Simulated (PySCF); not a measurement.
FH5OSi3, SMILES F[SiH]1[SiH2]O[SiH2]1. Heavy atoms are numbered as in [F:1][SiH:2]1[SiH2:3][O:4][SiH2:5]1. Hydrogens are named by the atom that carries them.

Geometry: PBE-D3(BJ)/def2-SVP. This is a generated structure with no PubChem entry under its InChIKey; it may be hypothetical.

All values below come from PySCF with PBE/def2-TZVP.

ESP charges are fitted to the potential on shells at 1.4 to 2.0 van der Waals radii. Atomic charges (e), one atom of each kind:

```
atom        Löwdin    IAO  ESP fit  meta-Löwdin
----------  ------  -----  -------  -----------
F1           -0.02  -0.51    -0.21        -0.47
Si2 (SiH)     0.04   0.60     0.22         0.52
Si3 (SiH2)    0.09   0.64     0.23         0.55
O4           -0.04  -0.85    -0.29        -0.77
H on Si2     -0.03  -0.10    -0.04        -0.07
H on Si3     -0.03  -0.10    -0.04        -0.07
```

Computed Mayer and Wiberg (Löwdin basis) orders of the bonds:
```tsv
bond	Mayer	Wiberg
F1–Si2	1.08	1.70
Si2–Si3	0.90	1.06
Si3–O4	1.10	1.48
Si2–Si5	0.90	1.06
O4–Si5	1.10	1.48
```
